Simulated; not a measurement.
In(H)(vinyl)(OH) (C2H5InO), SMILES C=[CH][InH][OH].

Coordinates come from a PBE0-D3(BJ)/def2-SVP optimisation. The structure was generated by enumeration; whether it is a known compound was not checked. The def2 effective core potentials stand for the cores of In; spin–orbit coupling is left out. The values are those of a single conformer.

Two levels are set side by side: PBE/def2-SVPD and PBE0/def2-SVPD. Energy differences of separate SCF runs at the same geometry; the states with an electron removed or added have multiplicity 2 and 2. Differences are taken from unrounded values.

```
quantity                           PBE0
---------------------------------  ----
vertical ionisation energy (eV)    9.86
vertical singlet–triplet gap (eV)  3.99
```

### Question
What does PBE give, and how far is it from PBE0? (An estimate is asked for; the answer gives what the named calculation found.)

### Answer

```json
[
 {"quantity": "vertical ionisation energy (eV)", "PBE": "9.53", "PBE minus PBE0": "-0.33"},
 {"quantity": "vertical singlet–triplet gap (eV)", "PBE": "4.07", "PBE minus PBE0": "0.07"}
]
```
